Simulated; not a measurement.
The numbers below are computed, except where a source is named.
Question: Excited configurations of the rutherfordium ion Rf+: one electron is placed in a higher orbital outside [Rn] 5f14 7s2. The ground configuration is [Rn] 5f14 6d1 7s2. Code: a radial shooting solver on a logarithmic mesh with Libxc functionals. Model: Dirac Kohn-Sham, LDA (Slater exchange, Perdew-Wang correlation), spin-unpolarised, spherical densities, finite nucleus; open shells fill j = l - 1/2 first; Fermi nuclear charge, rms radius 5.95 fm (estimated from 0.836 A^(1/3) + 0.57 fm). Excitation = E - E(ground); binding = E(ion) - E, where the ion is the core of charge +2; n* = 2/sqrt(2 binding) in atomic units, and the quantum defect is n - n*.

outer orbital  excitation (eV)  binding (eV)     n*  quantum defect  eigenvalue (eV)  <r> (bohr)
7p1/2                    2.807        11.928  2.136           4.864           -8.923       3.558
7d3/2                    9.429         5.306  3.203           3.797           -3.873       6.585
7f5/2                   12.167         2.568  4.604           2.396           -1.912       13.51

Estimate the row for 6f5/2.

Answer: excitation (eV) 10.965; binding (eV) 3.770; n* 3.800; quantum defect 2.200; eigenvalue (eV) -2.544; <r> (bohr) 7.691. The Delta-SCF ionisation energy is 14.735 eV (NIST Atomic Spectra Database: 14.35 eV, theoretical). Self-interaction in the functional shifts the binding energies and quantum defects, so they are the method's values and not measured ones. Spin polarisation and multiplet splitting are left out, so open shells lie too high by an amount that depends on their filling.

Beside tabulated values, note that spin-unpolarised runs miss the spin-polarisation part of the exchange energy of open shells.

Timing: 6 timed runs behind this needed 0.19 to 0.22 s of wall time each (median 0.2 s), on one thread of Arm Neoverse V2. The hosts were shared, so the times are rough.
